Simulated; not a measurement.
`[F][Zn][CH2][SeH]` + `CC(C)(O)F` → `CC(O)(F)[SeH]` + `C[CH2][Zn][F]`  (formal exchange of groups at the Se–C bond)

Isolated molecules relaxed with PBE0-D4/def2-TZVP; ΔE leaves out vibrations. CCSD(T)/CBS is the MP2 limit (def2-TZVPP, def2-QZVPP) plus CCSD(T) − MP2 in def2-TZVPP, frozen cores. DFT in def2-TZVPP. B3LYP here is the variant with VWN-RPA as its local correlation; programs differ in this. For Se outer-core shells are correlated without core-valence functions, which leaves a few kJ/mol of doubt a bond. Scalar relativity is left out up to krypton. One conformer a species, not always the lowest.

```csv
level,ΔE (eV)
PBE-D4,0.17
PBE0-D4,0.26
B3LYP-D4,0.24
B2PLYP,0.29
PBE,0.18
PBE0,0.27
HF/def2-TZVPP,0.47
SCS-MP2/def2-QZVPP,0.33
```

Q: What does CCSD(T)/CBS give? (An estimate is asked.)

A: Computed: +0.33 eV. The listed levels differ from it by -0.16, -0.07, -0.09, -0.04, -0.15, -0.06, 0.14, 0.00 eV.

Largest T1 diagnostic among the species: 0.015.

From PBE to PBE0 (25 % exact exchange), in def2-TZVPP and without D4, ΔE moves by +0.09 eV. In def2-TZVPP, CCSD(T) changes the Hartree–Fock value by −0.14 eV (the triples alone add −0.03 eV) and MP2 changes it by −0.16 eV.

CCSD(T)/CBS has its own doubt, a few kJ/mol and more with outer-core shells, so smaller differences from it don't rank the levels.

Wall times of runs on species here (7 to 12 atoms): PBE-D4/def2-TZVPP single point (4 runs), 2.2 to 2.9 s each; CCSD(T)/def2-TZVPP single point (2 runs), 3.3 to 3.7 min each. They ran on 4 threads of Arm Neoverse V1 or Arm Neoverse V2 (where recorded). Some hosts were shared, so the times are rough. The program was a development build.
